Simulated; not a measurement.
Tuning the range parameter of LC-ωPBE so that −HOMO meets the ionisation energy; basis def2-SVP. System: (Me2In-mu-NHMe)2 (C6H20In2N2). Charge 0, multiplicity 1. Geometry: PBE-D4/def2-SVP. The ionised state is a doublet.

Geometry of the singlet:

| atom | x (Å) | y (Å) | z (Å) |
| --- | --- | --- | --- |
| In1 | -1.2574 | 0.9017 | -0.7028 |
| C2 | -2.7734 | 1.8306 | 0.5684 |
| C3 | -0.8802 | 0.8054 | -2.8507 |
| N4 | -0.9799 | -1.2023 | 0.1056 |
| C5 | -0.9449 | -2.2999 | -0.8692 |
| In6 | 0.9495 | -0.7300 | 1.2058 |
| C7 | 0.4079 | -0.4955 | 3.3102 |
| C8 | 2.5438 | -1.7496 | 0.1178 |
| N9 | 0.7394 | 1.3363 | 0.2872 |
| C10 | 1.8302 | 1.8072 | -0.5755 |
| H11 | -2.5523 | 1.6037 | 1.6310 |
| H12 | -3.7839 | 1.4442 | 0.3290 |
| H13 | -2.7830 | 2.9308 | 0.4381 |
| H14 | -1.7403 | 0.3560 | -3.3847 |
| H15 | -0.7026 | 1.8170 | -3.2658 |
| H16 | 0.0169 | 0.1841 | -3.0442 |
| H17 | -1.7200 | -1.3908 | 0.7965 |
| H18 | -0.1480 | -2.1136 | -1.6184 |
| H19 | -0.7221 | -3.2877 | -0.4045 |
| H20 | -1.8979 | -2.4094 | -1.4358 |
| H21 | -0.5092 | 0.1229 | 3.3877 |
| H22 | 1.2189 | 0.0058 | 3.8747 |
| H23 | 0.2113 | -1.4776 | 3.7840 |
| H24 | 2.4737 | -2.8465 | 0.2565 |
| H25 | 2.4580 | -1.5270 | -0.9645 |
| H26 | 3.5410 | -1.4175 | 0.4669 |
| H27 | 0.5923 | 2.0189 | 1.0442 |
| H28 | 2.7994 | 1.9089 | -0.0354 |
| H29 | 1.6140 | 2.7904 | -1.0528 |
| H30 | 1.9987 | 1.0834 | -1.3994 |

In the def2 sets In takes a core potential; there is no spin–orbit coupling.

```json
{"ω (1/bohr)": "0.1", "HOMO (eV)": "-6.62", "LUMO (eV)": "0.96", "vertical IE (eV)": "7.48", "HOMO + IE (eV)": "0.86"}
{"ω (1/bohr)": "0.15", "HOMO (eV)": "-7.21", "LUMO (eV)": "1.47", "vertical IE (eV)": "7.65", "HOMO + IE (eV)": "0.44"}
{"ω (1/bohr)": "0.2", "HOMO (eV)": "-7.71", "LUMO (eV)": "1.86", "vertical IE (eV)": "7.86", "HOMO + IE (eV)": "0.15"}
{"ω (1/bohr)": "0.3", "HOMO (eV)": "-8.50", "LUMO (eV)": "2.26", "vertical IE (eV)": "8.29", "HOMO + IE (eV)": "-0.21"}
```

(1) Where does the tuning condition hold?

Answers

(1) Near ω = 0.24 bohr⁻¹, by linear interpolation.

Time and hardware: 8 timed runs behind this (inputs of 30 atoms) took 16 to 22 s of wall time each (median 17 s), on one NVIDIA H100 GPU, with 2 threads of AMD EPYC 7R13. Launch command: `dft run in.yaml --threads 2 --pin off --events-out ev --progress --plain --max-ram 32768MiB --backend cuda --devices 0, --max-vram 18GiB`. The hosts and some GPUs were shared with other jobs. The program was a development build.
